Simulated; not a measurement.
Charge is removed step by step from the 6d3/2 level of neutral seaborgium, starting from [Rn] 5f14 6d(3/2: 4, 5/2: 0) 7s2. Calculated with a radial shooting solver on a logarithmic mesh with Libxc functionals: Dirac Kohn-Sham, PBE, spin-unpolarised, spherical densities, point nucleus.

| removed (e) | E - E(0) (eV) | eigenvalue (eV) | E minus straight line (eV) |
|---|---|---|---|
| 0 | 0.000 | -3.964 | 0.000 |
| 0.1 | 0.434 | -4.725 | -0.368 |
| 0.2 | 0.946 | -5.506 | -0.659 |
| 0.3 | 1.536 | -6.306 | -0.871 |
| 0.4 | 2.207 | -7.123 | -1.002 |
| 0.5 | 2.961 | -7.956 | -1.051 |
| 0.6 | 3.799 | -8.806 | -1.015 |
| 0.7 | 4.723 | -9.672 | -0.894 |
| 0.8 | 5.734 | -10.552 | -0.685 |
| 0.9 | 6.834 | -11.447 | -0.388 |
| 1 | 8.024 | -12.356 | 0.000 |

Removing the whole electron costs 8.024 eV by Delta-SCF, against 3.964 eV from minus the eigenvalue at the starting occupation. Slater's transition state (half an electron removed) gives 7.956 eV. Integrating minus the eigenvalue over the occupation (Janak's theorem) gives 8.024 eV. The mean slope of the eigenvalue, de/dn, is 8.39 eV per electron. Ionisation energy of Sg in the NIST Atomic Spectra Database: 7.8 eV (semi-empirical).

Beside tabulated values, note that spin-unpolarised runs miss the spin-polarisation part of the exchange energy of open shells.

Timing: 11 timed runs behind this took 0.23 to 0.28 s of wall time each (median 0.24 s), on one thread (processor not recorded).
